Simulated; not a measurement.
Reactions of `CCO[SiH2]P`.

Computed with an electronic-structure code on PBE0-D4/def2-TZVP structures; ΔE is electronic, products minus reactants. CBS: MP2 limit from def2 TZ/QZ plus the TZ coupled-cluster correction, frozen cores. This one scheme is used for every species. DFT in def2-TZVPP. Triplets are unrestricted, without spin–orbit coupling. For Se outer-core shells are correlated without core-valence functions, which leaves a few kJ/mol of doubt a bond. Scalar relativity is left out up to krypton. Each species was taken in one conformer, which may not be the lowest.

| reaction | CCSD/CBS(def2) (kJ/mol) | ωB97M-V (kJ/mol) | PBE0-D4 (kJ/mol) |
| --- | --- | --- | --- |
| `CCO[SiH2]P` + `C#C` → `C#C[SiH2]P` + `CCO` | 55 | 55 | 46 |
| `CCO[SiH2]P` → `C[Si](C)(O)P` | -135 | -137 | -136 |
| `CCO[SiH2]P` + H₂Se → `P[SiH2][SeH]` + `CCO` | 28 | 30 | 17 |
| `CCO[SiH2]P` → `[CH2]` (triplet) + `CO[SiH2]P` | 438 | 451 | 445 |
| `CCO[SiH2]P` + H₂ → `CCO[SiH3]` + PH₃ | -3 | 0 | 8 |
| `CCO[SiH2]P` → `C[SiH](C)OP` | -108 | -110 | -96 |
| `CCO[SiH2]P` + `Cl[SiH2][SeH]` → `CCO[SiH2]Cl` + `P[SiH2][SeH]` | -22 | -22 | -23 |

Problem. Give the CCSD(T)/CBS values in the same order. (Best estimate.)

Solution. Computed: 54, -137, 26, 449, 3, -106, -23 kJ/mol.

Largest T1 diagnostic: 0.014, for `C#C[SiH2]P`.

Wall times of runs on species here (2 to 14 atoms): PBE0-D4/def2-TZVPP single point (15 runs), 0.05 to 15 s each; PBE0-D4/def2-TZVP vibrational analysis (12 runs), 0.15 s to 5.1 min each. They ran on 2 to 4 threads of various AMD EPYC, Arm Neoverse and Intel Xeon processors (where recorded). Some hosts were shared, and the program was a development build.
